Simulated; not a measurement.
The cluster GeC₄⁺, relaxed as a doublet with UKS B3LYP-D4/def2-SVP, starting from the GFN1-xTB geometry. Force threshold 0.02 eV/Å.

The structure comes from a short search, and lower isomers may exist.

Start:

```xyz
5

Ge   -0.209   -0.438   -2.992
C     0.099    0.212    1.424
C     0.000    0.018    0.085
C     0.200    0.367    2.624
C    -0.090   -0.159   -1.140
```

Q: Estimate the energy that the relaxation releases and the steps that it takes.

A: 1.5 kJ/mol, in 5 steps; 4.7 s on 4 threads of Intel Xeon 6975P-C on a shared host. No frequencies were taken in this run, so the end may be a saddle point.

Q: Does the start keep its bonding and symmetry?

A: By distances, no bond broke or formed. The bond that changes most is Ge1–C5, from 1.88 to 1.86 Å (atoms count from 1). Point group C∞v at the start, C∞v at the end, both within 0.05 Å.

Q: Predict the relaxed structure.

A: 
```xyz
5

Ge   -0.215   -0.430   -2.981
C     0.103    0.204    1.416
C     0.005    0.013    0.084
C     0.192    0.377    2.628
C    -0.085   -0.164   -1.147
```
Bond lengths: 3 × C–C 1.23 to 1.35 Å; 1 × C–Ge 1.86 Å.
